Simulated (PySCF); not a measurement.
SMILES [C@H]1(C)C[C@@H]1S(C)(=O)=O, C₅H₁₀O₂S

Molfile (atoms numbered from 1):
```
C5H10O2S
     RDKit          3D

 18 18  0  0  0  0  0  0  0  0999 V2000
   -2.0242    1.1576    0.0928 C   0  0  0  0  0  0  0  0  0  0  0  0
   -0.8690    0.3475    0.6245 C   0  0  1  0  0  0  0  0  0  0  0  0
   -1.0413   -1.0909    0.9938 C   0  0  0  0  0  0  0  0  0  0  0  0
   -0.2490   -0.7197   -0.2203 C   0  0  2  0  0  0  0  0  0  0  0  0
    1.5323   -0.8817   -0.0768 S   0  0  0  0  0  6  0  0  0  0  0  0
    2.1586    0.5442   -1.0144 C   0  0  0  0  0  0  0  0  0  0  0  0
    1.9584   -2.0782   -0.7491 O   0  0  0  0  0  0  0  0  0  0  0  0
    1.8984   -0.7140    1.3031 O   0  0  0  0  0  0  0  0  0  0  0  0
   -2.6123    1.5580    0.9158 H   0  0  0  0  0  0  0  0  0  0  0  0
   -2.6713    0.5412   -0.5260 H   0  0  0  0  0  0  0  0  0  0  0  0
   -1.6648    1.9919   -0.5069 H   0  0  0  0  0  0  0  0  0  0  0  0
   -0.1725    0.9055    1.2394 H   0  0  0  0  0  0  0  0  0  0  0  0
   -0.4780   -1.4656    1.8347 H   0  0  0  0  0  0  0  0  0  0  0  0
   -2.0031   -1.5602    0.8505 H   0  0  0  0  0  0  0  0  0  0  0  0
   -0.6107   -0.9426   -1.2105 H   0  0  0  0  0  0  0  0  0  0  0  0
    3.2400    0.5201   -0.9704 H   0  0  0  0  0  0  0  0  0  0  0  0
    1.8205    0.4463   -2.0373 H   0  0  0  0  0  0  0  0  0  0  0  0
    1.7794    1.4468   -0.5544 H   0  0  0  0  0  0  0  0  0  0  0  0
  1  2  1  0
  2  3  1  0
  3  4  1  0
  4  5  1  0
  5  6  1  0
  5  7  2  0
  5  8  2  0
  4  2  1  0
  1  9  1  0
  1 10  1  0
  1 11  1  0
  2 12  1  1
  3 13  1  0
  3 14  1  0
  4 15  1  6
  6 16  1  0
  6 17  1  0
  6 18  1  0
M  END
```

Method used: TDDFT LC-wPBE/def2-SVPD circular dichroism and optical rotation, one conformer, gas phase in PySCF 2.14.0. Geometry: GFN2-xTB.

The molecule is flexible and this is one conformer; a measurement averages over conformers.

Q: Draw the ECD and absorption spectra from the lowest 12 states, each a Gaussian of half-width 0.25 eV at 1/e height.

A: 
| E (eV) | λ (nm) | Δε (L mol⁻¹ cm⁻¹) | ε (L mol⁻¹ cm⁻¹) |
| --- | --- | --- | --- |
| 7.85 | 158 | +0.22 | 2.57 |
| 7.95 | 156 | +0.91 | 10.9 |
| 8.05 | 154 | +2.77 | 34.1 |
| 8.15 | 152 | +6.10 | 82.4 |
| 8.25 | 150 | +9.39 | 178 |
| 8.35 | 148 | +8.75 | 435 |
| 8.45 | 147 | -0.57 | 1200 |
| 8.55 | 145 | -20.87 | 2960 |
| 8.65 | 143 | -47.13 | 5670 |
| 8.75 | 142 | -64.35 | 8130 |
| 8.85 | 140 | -56.19 | 8760 |
| 8.95 | 138 | -20.76 | 7590 |
| 9.05 | 137 | +25.53 | 6540 |
| 9.15 | 135 | +59.44 | 7340 |
| 9.25 | 134 | +65.55 | 9710 |
| 9.35 | 133 | +46.01 | 11700 |
| 9.45 | 131 | +18.53 | 11400 |

Δε uses R in velocity form, ε uses f in length form. Only the states computed contribute, so the short-wavelength end is incomplete.

Time and hardware: the PySCF run behind this (18 atoms in its input) took 3.5 min on one thread of Arm Neoverse N1, with a peak memory of 1.1 GiB. The host was shared, so the time is rough.
